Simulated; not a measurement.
A set of 12 reactions (substitution), with CCSD(T)/CBS values in kJ/mol:

```json
{"reaction": "`NCB[TeH]` + `OC=[Se]` → `NCOC=[Se]` + `B[TeH]`", "ΔE": "14.3"}
{"reaction": "`CB(C)C` + `[F][Mg][SH]` → `C[S][Mg][F]` + `CBC`", "ΔE": "81.5"}
{"reaction": "`[CH3][GeH]([CH3])[Br]` + `O[SiH2][TeH]` → `C[Te][SiH2]O` + `[CH3][GeH2][Br]`", "ΔE": "38.9"}
{"reaction": "`[CH3][Al]([CH3])[CH2]F` + H₂S → `[CH3][Al]([CH3])[CH2]S` + H–F", "ΔE": "-83.8"}
{"reaction": "`[CH3][Ge]([CH3])([F])[Cl]` + `[CH3][Al]([F])[SH]` → `C[S][Al]([CH3])[F]` + `[CH3][GeH]([F])[Cl]`", "ΔE": "72.0"}
{"reaction": "`CC(C)[O][Sn][O]C(C)C` + `O[Si]F` → `CC(C)O[Si]F` + `CC(C)[O][Sn][OH]`", "ΔE": "8.7"}
{"reaction": "`N=C(Cl)C=O` + HBr → `N=C(Br)C=O` + HCl", "ΔE": "-5.2"}
{"reaction": "`OBCCBr` + HCl → `OBCCCl` + HBr", "ΔE": "10.0"}
{"reaction": "`NC(=O)C=O` + `C=CS` → `C=CSC=O` + `NC=O`", "ΔE": "-16.6"}
{"reaction": "`C[CH2][GeH]([F])[Cl]` + `CCN` → `CCNCC` + `[F][GeH2][Cl]`", "ΔE": "68.1"}
{"reaction": "`F/C=C(\\[SiH3])CF` + H–F → `F/C=C(\\F)CF` + SiH₄", "ΔE": "102.3"}
{"reaction": "`C=CCCCCCC` + `Cl[SiH2][NH][GeH3]` → `C=C[N]([GeH3])[SiH2]Cl` + `CCCCCC`", "ΔE": "12.3"}
```

Isolated molecules relaxed with PBE0-D4/def2-TZVP; ΔE leaves out vibrations. CBS: MP2 limit from def2 TZ/QZ plus the TZ coupled-cluster correction, frozen cores. This one scheme is used for every species. Double bonds are as drawn, so ΔE can hold a change between cis and trans. Functionals use def2-TZVPP. B3LYP here is the variant with VWN-RPA as its local correlation; programs differ in this. def2 core potentials past Kr. For Br, Ge, Mg, Se, Sn, Te outer-core shells are correlated without core-valence functions, which leaves a few kJ/mol of doubt a bond. Scalar relativity is left out up to krypton. Each species was taken in one conformer, which may not be the lowest. Close contacts that the SMILES don't draw, and that count in the energies: S···Al 2.52 Å in `[CH3][Al]([CH3])[CH2]S`.

Problem. Give the mean, mean absolute and largest difference (level minus CCSD(T)/CBS, kJ/mol) for: PBE-D4, r2SCAN-D4, B3LYP-D4, ωB97X-V, ωB97M-V, PBE, PBE0, B3LYP, CCSD/def2-TZVPP, CCSD(T)/def2-TZVPP, HF/def2-QZVPP, SCS-MP2/def2-QZVPP, MP2/CBS(def2), CCSD/CBS(def2). (An estimate is asked.)

Solution. Computed: 
```csv
level,mean,mean absolute,largest
PBE-D4,-4.9,5.9,-17.6
r2SCAN-D4,-3.3,5.6,-16.3
B3LYP-D4,-3.3,6.4,18.0
ωB97X-V,-1.8,6.0,-19.1
ωB97M-V,-0.8,4.2,-13.7
PBE,-4.5,7.1,-22.1
PBE0,-2.6,5.2,-17.9
B3LYP,-2.6,8.8,30.6
CCSD/def2-TZVPP,1.2,4.0,-10.0
CCSD(T)/def2-TZVPP,0.0,2.7,-6.8
HF/def2-QZVPP,-0.1,13.2,40.7
SCS-MP2/def2-QZVPP,-0.7,1.2,-3.5
MP2/CBS(def2),-0.1,4.3,-14.9
CCSD/CBS(def2),1.2,2.1,6.5
```

The largest T1 diagnostic in the set is 0.017, for `OC=[Se]` (customary mark 0.02).

CCSD(T)/CBS is a level of theory with its own doubt, and the functionals carry their triple-zeta basis error, so these figures describe this set and don't rank the functionals.

Wall times of runs on species here (2 to 24 atoms): PBE-D4/def2-TZVPP single point (45 runs), 0.2 to 7.5 s each on 2 to 4 threads, plus one NVIDIA H100 GPU for 5 of the runs; B3LYP-D4/def2-TZVPP single point (45 runs), 0.25 to 14 s each on 2 to 4 threads, plus one NVIDIA H100 GPU for 5 of the runs; B97M-V/def2-TZVPP single point (32 runs), 0.45 to 15 s each on 2 to 4 threads, plus one NVIDIA H100 GPU for 2 of the runs; wB97M-V/def2-TZVPP single point (45 runs), 0.55 to 29 s each on 2 to 4 threads, plus one NVIDIA H100 GPU for 5 of the runs; PBE0-D4/def2-TZVP relaxation (45 runs), 0.6 s to 3.3 min each on 2 to 4 threads, plus one NVIDIA H100 GPU for 8 of the runs; PBE0-D4/def2-TZVP vibrational analysis (30 runs), 1.2 s to 4 min each on 2 to 4 threads. They ran on various AMD EPYC, Arm Neoverse and Intel Xeon processors (where recorded). Some hosts and some GPUs were shared with other jobs. The program was a development build.
